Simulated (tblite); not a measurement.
Start geometry of `Cc1ccpc(C(C)C)p1` from a force field or distance geometry (Å):
```
atom  x, y, z in Å
C1     3.545    0.816    0.748
C2     2.273    0.035    0.484
C3     2.346   -1.332    0.527
C4     1.275   -2.168    0.303
P5    -0.339   -1.588   -0.028
C6    -0.611    0.126   -0.117
C7    -1.925    0.767   -0.404
C8    -2.249    0.374   -1.821
C9    -2.989    0.395    0.582
P10    0.861    0.991    0.189
H11    3.300    1.897    0.880
H12    4.063    0.436    1.648
H13    4.157    0.765   -0.159
H14    3.312   -1.783    0.731
H15    1.405   -3.243    0.355
H16   -1.820    1.884   -0.379
H17   -1.359    0.680   -2.433
H18   -2.288   -0.736   -1.858
H19   -3.178    0.843   -2.157
H20   -3.764   -0.206    0.059
H21   -2.628   -0.261    1.414
H22   -3.400    1.324    1.033
```

Q: What comes out of this run: tblite 0.8.0, GFN2-xTB geometry optimisation, gas phase?

A: 
```
atom  x, y, z in Å
C1     3.5291    0.7993    0.7225
C2     2.2215    0.0981    0.4734
C3     2.2122   -1.2859    0.4891
C4     1.1296   -2.1140    0.2789
P5    -0.5147   -1.6926   -0.0644
C6    -0.4877    0.0490   -0.0681
C7    -1.8038    0.7421   -0.3640
C8    -2.2152    0.4774   -1.8118
C9    -2.8950    0.2841    0.6010
P10    0.8444    1.1348    0.1922
H11    3.3958    1.8798    0.7218
H12    3.9458    0.5007    1.6845
H13    4.2543    0.5400   -0.0495
H14    3.1642   -1.7687    0.6894
H15    1.3079   -3.1829    0.3307
H16   -1.6600    1.8239   -0.2385
H17   -1.4500    0.8414   -2.4954
H18   -2.3411   -0.5927   -1.9724
H19   -3.1533    0.9790   -2.0397
H20   -3.0821   -0.7814    0.4766
H21   -2.5919    0.4648    1.6307
H22   -3.8205    0.8233    0.4114
```

The energy falls by 25.4 kcal/mol over 101 L-BFGS steps, the largest force on an atom goes from 3.12 to 0.009 eV/Å, and the atoms move by 0.361 Å rms after alignment. The bond that changes most is C8–H17 (methyl carbon to methyl hydrogen), which shortens by 0.034 Å. Bonds longer at the end by more than 0.005 Å: 5 of 22; shorter: 12. Among the angles that change most is P5–C6–P10, from 110.5° to 129.5°. Among the dihedrals that turn most is C8–C7–C9–H21, from 123° to 179°. Rotational constants go from 1820, 690.4, 562.0 to 1713, 722.8, 571.3 MHz. The orientation of the end geometry is arbitrary; only internal coordinates are fixed.

Its GFN2-xTB frequencies are all real (lowest 28 cm⁻¹). One conformer, not necessarily the lowest.

The numbers are calculated, not measured.

Wall time of the runs with 22 atoms in the input: GFN2-xTB geometry optimisation, 0.85 s; GFN2-xTB harmonic vibrations run, 1 s. They ran on one thread of Arm Neoverse V2. The times give a sense of scale, and aren't a controlled comparison. The hosts were shared, so the times are rough.
